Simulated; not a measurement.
Reactions of `BNCO`.

Computed with an electronic-structure code on PBE0-D4/def2-TZVP structures; ΔE is electronic, products minus reactants. CBS: MP2 limit from def2 TZ/QZ plus the TZ coupled-cluster correction, frozen cores. This one scheme is used for every species, atoms too. Functionals use def2-TZVPP. No spin–orbit coupling; open shells (•) take unrestricted orbitals. Spin–orbit coupling would lower the free atoms: a little for B, C, O. Bonds to Ge are less sure, by a few kJ/mol each and by 10 to 20 or more in all where they break to atoms, as the def2 sets lack core-valence functions. Scalar relativity is left out up to krypton. Each species was taken in one conformer, which may not be the lowest.

```tsv
reaction	HF/CBS(def2) (eV)	PBE-D4 (eV)	CCSD/CBS(def2) (eV)	PBE0-D4 (eV)
`BNCO` + `C[N]([GeH3])[SiH2]F` → `B[N](C)[GeH3]` + `OCN[SiH2]F`	0.07	0.05	0.06	0.06
`BNCO` + H₂ → `BNC` + H₂O	-0.91	-0.78	-0.91	-0.83
`BNCO` → `NCBO`	-0.54	-0.65	-0.67	-0.66
`BNCO` + `OCC#CS` → `OBNCO` + `CC#CS`	-2.13	-2.02	-2.11	-2.07
`BNCO` + `C=C([SiH3])SC` → `BC(=C)SC` + `OCN[SiH3]`	0.72	0.95	0.86	0.92
`BNCO` → B• + C• + 6 H• + N• + O•	27.87	39.63	38.12	38.81
`BNCO` → `CNBO`	-1.80	-1.73	-1.79	-1.76
`BNCO` + `FC1CC1` → `OCNBF` + `C1CC1`	-2.19	-2.02	-2.16	-2.08
`BNCO` → `BOCN`	-0.06	0.03	0.01	0.04
`BNCO` + `CO[Si]C` → `CBNCO` + `C[Si]O`	-0.92	-1.01	-1.04	-1.04
```

(1) Give the CCSD(T)/CBS values in the same order. (Best estimate.)

Largest T1 diagnostic: 0.014, for `CO[Si]C`.

Results:

(1) The program gave: 0.06, -0.87, -0.67, -2.10, 0.88, 38.67, -1.78, -2.15, 0.01, -1.04 eV.

Wall times of runs on species here (2 to 13 atoms): PBE-D4/def2-TZVPP single point (22 runs), 0.1 to 7 s each on 2 to 4 threads, plus one NVIDIA H100 GPU for one of the runs; PBE0-D4/def2-TZVP vibrational analysis (16 runs), 0.15 s to 4.8 min each on 2 to 4 threads, plus one NVIDIA H100 GPU for 2 of the runs. They ran on various AMD EPYC and Arm Neoverse processors (where recorded). Some hosts and some GPUs were shared with other jobs. The program was a development build.
